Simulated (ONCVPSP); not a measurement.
Plane-wave convergence, ONCV potential for cadmium (Cd)

ONCVPSP 4.0.1 input, shortened (lines: element, Z, core and valence counts, functional; n l f; lmax; l rc ep ncon nbas qcut; lloc lpopt rc5 dvloc0; l nproj debl; icmod fcfact rcfact), LDA (Perdew-Wang 92), scalar-relativistic:

```
  Cd 48.00    6    5  -001012      upf
    1    0    2.00
    2    0    2.00
    2    1    6.00
    3    0    2.00
    3    1    6.00
    3    2   10.00
    4    0    2.00
    4    1    6.00
    4    2   10.00
    5    0    1.00
    5    1    1.00
    2
    0    1.60    0.00    4    7    6.90
    1    1.50    0.00    5   10   10.50
    2    1.45    0.00    4    9   11.00
    2    5    1.45    0.00
    0    2    1.20
    1    2    2.60
    2    0    2.40
    3    4.75    1.40
```

For each optimised wave give the share of its norm inside rc, the residual kinetic energy above qcut (Ha) and the cutoffs (Ha) for errors of 10, 1, 0.1 and 0.01 mHa per electron.

```
wave  norm inside rc  residual KE  10 mHa  1 mHa  0.1 mHa  0.01 mHa
  4s           0.979      2.6e-05     7.5   16.9     21.4      41.4
  5s           0.090      7.1e-05     6.4   17.3     23.1      56.4
  4p           0.927      5.4e-07    15.6   33.6     42.2      48.1
  5p           0.022      8.9e-08    10.5   15.2     33.8      43.1
  4d           0.687      7.1e-08    29.2   37.8     44.9      50.8
```

The occupied waves need 38 Ha and 45 Ha for 1 and 0.1 mHa.

Time and hardware: the ONCVPSP run behind this took 4.6 s of wall time on one thread (processor not recorded).
